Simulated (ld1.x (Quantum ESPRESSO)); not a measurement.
Logarithmic derivatives: holmium, PAW

| Item | Value |
| --- | --- |
| Element | holmium (Ho) |
| Generator | ld1.x (Quantum ESPRESSO) 7.5 |
| Type | PAW |
| Functional | PBE |
| Relativity | scalar-relativistic |
| Frozen core | [Kr] 4d10 |
| Valence charge | 21 |
| Reference configuration | 4f11 5s2 5p6 5d0 6s1 6p1 |
| Partial waves | 5s (bound): rcut 1.95, rcutus 2.15 bohr; 6s (bound): rcut 1.95, rcutus 2.15 bohr; 5p (bound): rcut 2.35, rcutus 2.60 bohr; 6p (bound): rcut 2.35, rcutus 2.60 bohr; 5d (bound, empty): rcut 2.00, rcutus 2.50 bohr; 5d channel at 3.1 Ry: rcut 2.00, rcutus 2.50 bohr; 4f (bound): rcut 0.95, rcutus 1.25 bohr; 4f channel at 0.05 Ry: rcut 0.95, rcutus 1.25 bohr |
| Local potential | all-electron potential smoothed inside 1.75 bohr (lloc = -1) |
| Core correction | Bessel-smoothed model core, default radius (core density twice the valence density) |
| Augmentation charge | BESSEL, radius 0.75 bohr |

The phase is arctan(r·u′/u) with u = r·R(r), unwrapped; energies in Ry, scanned from -6 to 5 Ry. A pole is an energy at which the radial function vanishes at the test radius. The pseudo phase is shifted by a multiple of π to meet the all-electron one at the reference energy, and phase errors are pseudo minus all-electron; the curves can meet again beyond the range given. Levels narrower than the energy grid can be missing from the lists of poles.

| channel | radius (bohr) | reference energy (Ry) | poles, all-electron | poles, pseudo | unbroken range about the reference energy with phases within 0.05 rad | phase error 1 Ry above the reference energy (rad) |
| --- | --- | --- | --- | --- | --- | --- |
| s | 2.86 | -0.34 | -3.77, 2.48 | -3.77, 2.49 | the whole range | +0.000 |
| p | 2.86 | -0.13 | -1.86, 3.91 | -3.79, -1.86, 3.19 | -3.5 to 0.7 | -0.094 |
| d | 2.86 | -0.15 | 0.69 | 0.70 | the whole range | +0.001 |
| f | 2.86 | -0.34 | -0.31, 3.64 | -0.31, 3.65 | the whole range | -0.000 |

The ghost test of this file was not conclusive. Its overlap operator is not positive definite in a basis up to 400 Ry (lowest eigenvalue p -0.29, d -0.10), so the file is unfit for use: the generalised eigenproblem breaks down once the basis is large enough, and its test numbers describe a broken file.

Phases in the f channel:

```json
{"E (Ry)": "-6.00", "all-electron": "1.435", "pseudo": "1.435"}
{"E (Ry)": "-5.74", "all-electron": "1.433", "pseudo": "1.433"}
{"E (Ry)": "-5.48", "all-electron": "1.430", "pseudo": "1.430"}
{"E (Ry)": "-5.22", "all-electron": "1.427", "pseudo": "1.427"}
{"E (Ry)": "-4.96", "all-electron": "1.424", "pseudo": "1.424"}
{"E (Ry)": "-4.70", "all-electron": "1.420", "pseudo": "1.420"}
{"E (Ry)": "-4.44", "all-electron": "1.416", "pseudo": "1.416"}
{"E (Ry)": "-4.18", "all-electron": "1.412", "pseudo": "1.412"}
{"E (Ry)": "-3.92", "all-electron": "1.408", "pseudo": "1.408"}
{"E (Ry)": "-3.66", "all-electron": "1.403", "pseudo": "1.403"}
{"E (Ry)": "-3.40", "all-electron": "1.398", "pseudo": "1.398"}
{"E (Ry)": "-3.14", "all-electron": "1.392", "pseudo": "1.392"}
{"E (Ry)": "-2.88", "all-electron": "1.386", "pseudo": "1.386"}
{"E (Ry)": "-2.62", "all-electron": "1.379", "pseudo": "1.379"}
{"E (Ry)": "-2.36", "all-electron": "1.371", "pseudo": "1.371"}
{"E (Ry)": "-2.10", "all-electron": "1.362", "pseudo": "1.362"}
{"E (Ry)": "-1.84", "all-electron": "1.351", "pseudo": "1.351"}
{"E (Ry)": "-1.58", "all-electron": "1.339", "pseudo": "1.339"}
{"E (Ry)": "-1.32", "all-electron": "1.323", "pseudo": "1.323"}
{"E (Ry)": "-1.06", "all-electron": "1.304", "pseudo": "1.304"}
{"E (Ry)": "-0.80", "all-electron": "1.275", "pseudo": "1.275"}
{"E (Ry)": "-0.54", "all-electron": "1.208", "pseudo": "1.208"}
{"E (Ry)": "-0.28", "all-electron": "-1.689", "pseudo": "-1.689"}
{"E (Ry)": "-0.02", "all-electron": "-1.867", "pseudo": "-1.867"}
{"E (Ry)": "0.24", "all-electron": "-1.930", "pseudo": "-1.930"}
{"E (Ry)": "0.50", "all-electron": "-1.998", "pseudo": "-1.998"}
{"E (Ry)": "0.76", "all-electron": "-2.093", "pseudo": "-2.093"}
{"E (Ry)": "1.02", "all-electron": "-2.248", "pseudo": "-2.248"}
{"E (Ry)": "1.28", "all-electron": "-2.531", "pseudo": "-2.532"}
{"E (Ry)": "1.54", "all-electron": "-3.069", "pseudo": "-3.070"}
{"E (Ry)": "1.80", "all-electron": "-3.732", "pseudo": "-3.733"}
{"E (Ry)": "2.06", "all-electron": "-4.150", "pseudo": "-4.151"}
{"E (Ry)": "2.32", "all-electron": "-4.367", "pseudo": "-4.367"}
{"E (Ry)": "2.58", "all-electron": "-4.491", "pseudo": "-4.491"}
{"E (Ry)": "2.84", "all-electron": "-4.571", "pseudo": "-4.571"}
{"E (Ry)": "3.10", "all-electron": "-4.629", "pseudo": "-4.628"}
{"E (Ry)": "3.36", "all-electron": "-4.673", "pseudo": "-4.673"}
{"E (Ry)": "3.62", "all-electron": "-4.710", "pseudo": "-4.709"}
{"E (Ry)": "3.88", "all-electron": "-4.743", "pseudo": "-4.742"}
{"E (Ry)": "4.14", "all-electron": "-4.774", "pseudo": "-4.772"}
{"E (Ry)": "4.40", "all-electron": "-4.805", "pseudo": "-4.803"}
{"E (Ry)": "4.66", "all-electron": "-4.839", "pseudo": "-4.837"}
{"E (Ry)": "4.92", "all-electron": "-4.880", "pseudo": "-4.875"}
```

Time and hardware: the run behind this needed 3.6 s on one thread (processor not recorded).
